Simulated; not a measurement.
Energy profile

The step: C₂H₆BCl ([CH3][B]([CH3])[Cl]) + HF → C₂H₆BF ([CH3][B]([CH3])[F]) + HCl; bonds formed: B1–F6, Cl2–H5; bonds broken: B1–Cl2, H5–F6 (atoms numbered as in the saddle structure below).

| atom | x (Å) | y (Å) | z (Å) |
| --- | --- | --- | --- |
| B1 | 0.0039 | 0.1353 | -0.1462 |
| Cl2 | 0.7090 | -0.1059 | -2.1170 |
| C3 | 1.2171 | 0.1227 | 0.8360 |
| C4 | -1.3174 | -0.6776 | 0.0278 |
| H5 | 0.1171 | 1.2286 | -1.5837 |
| F6 | -0.3198 | 1.6134 | -0.5955 |
| H7 | 0.8863 | 0.4559 | 1.8263 |
| H8 | 2.0358 | 0.7714 | 0.5192 |
| H9 | 1.6115 | -0.8896 | 0.9545 |
| H10 | -1.8000 | -0.3886 | 0.9683 |
| H11 | -1.1102 | -1.7487 | 0.0907 |
| H12 | -2.0331 | -0.5167 | -0.7805 |

Electronic energies by CCSD(T) at an estimated basis limit (MP2 extrapolated from triple and quadruple zeta, plus CCSD(T) − MP2 in triple zeta), on PBE0-D4/def2-TZVP structures; C2H7BClF, closed shell; no counterpoise correction. Computed with an electronic-structure code (basis: def2-TZVPP and def2-QZVPP); correlated methods freeze the cores. Extrapolation: Hartree–Fock as exp(−7.88 √X), correlation as X^−2.97.

**Question.** Give the profile in eV, counted from the separated reactants. (Judge from chemistry; the value comes from the calculation.)

**Answer.** The calculation gives:
```tsv
point	eV
separated: C2H6BCl (linked as [CH3][B]([CH3])[Cl]; B1, Cl2, C3, C4, H7, H8, H9, H10, H11, H12; singlet) + HF (H5, F6; singlet)	0.000
start structure	-0.193
saddle	0.553
end structure	-0.626
separated: C2H6BF (linked as [CH3][B]([CH3])[F]; B1, C3, C4, F6, H7, H8, H9, H10, H11, H12; singlet) + HCl (Cl2, H5; singlet)	-0.480
```

T1 diagnostic: at most 0.012. The end structure is not quite a true minimum (one mode of 28i cm⁻¹).

For scale, one of the runs: CCSD(T)/def2-TZVPP, 264 basis functions, launched by `dft run in.yaml --threads 8 --pin off --events-out ev --progress --plain --max-ram 19148MiB`. Hardware: 8 CPU threads of an Arm Neoverse V1, shared host. Wall time 2.4 min; peak host memory 6.7 GiB.
